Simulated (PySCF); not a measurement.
Compound: C5H10N2.
SMILES: `N[C@H]1CC=NCC1`

Level of theory: TDDFT B3LYP/def2-SVPD, vertical, gas phase, core orbitals frozen in the response in PySCF. Geometry: GFN2-xTB, one conformer, isolated molecule.

Computed states:

```json
{"state": "S1", "E (eV)": "4.87", "f": "0.0036"}
{"state": "S2", "E (eV)": "5.69", "f": "0.0067"}
{"state": "S3", "E (eV)": "6.12", "f": "0.011"}
{"state": "S4", "E (eV)": "6.29", "f": "0.020"}
{"state": "S5", "E (eV)": "6.62", "f": "0.0042"}
{"state": "S6", "E (eV)": "6.67", "f": "0.031"}
{"state": "S7", "E (eV)": "6.83", "f": "0.011"}
{"state": "S8", "E (eV)": "6.86", "f": "0.019"}
```

Each state is given a Gaussian of 0.3 eV full width at half maximum, with ε(max) = 2.175×10⁸ f / Δν̃ (Δν̃ the width in cm⁻¹). The width is an assumption, not a result. The curve ends short of the highest state used, and states not computed would add to its high-energy end.

(1) Give the broadened spectrum and its maxima.

(2) Coming from long wavelengths, where does ε first pass 100 L mol⁻¹ cm⁻¹?

(3) On this curve, what absorbance would a 10⁻³ mol/L sample give at 254 nm over a 1 cm path?

## Answers

(1) 
```csv
E (eV),ε (L mol⁻¹ cm⁻¹)
4.42,1
4.47,2
4.51,6
4.55,13
4.59,28
4.64,62
4.68,104
4.72,159
4.76,220
4.81,288
4.85,320
4.89,321
4.94,282
4.98,227
5.02,166
5.06,110
5.11,57
5.15,30
5.19,15
5.24,6
5.28,5
5.32,9
5.36,20
5.41,51
5.45,98
5.49,170
5.53,267
5.58,408
5.62,514
5.66,586
5.71,605
5.75,563
5.79,489
5.83,417
5.88,384
5.92,437
5.96,573
6.01,851
6.05,1136
6.09,1444
6.13,1746
6.18,2061
6.22,2222
6.26,2269
```

Maxima: 254 nm (4.87 eV), ε about 320, made up of S1 (100%); 218 nm (5.70 eV), ε about 610, made up of S2 (99%); 198 nm (6.25 eV), ε about 2300, made up of S3 (24%) and S4 (75%) (ε in L mol⁻¹ cm⁻¹; maxima over ε = 5, shares over 10%).

(2) At about 265 nm (4.68 eV), 0.19 eV below S1.

(3) 254 nm is 4.881 eV, where ε is about 320 L mol⁻¹ cm⁻¹, so A = ε c l ≈ 0.32 (Beer–Lambert, with the gas-phase spectrum and the assumed width).

The TDDFT B3LYP/def2-SVPD run behind this (17 atoms in its input) took 33 s of wall time on one thread (processor not recorded).
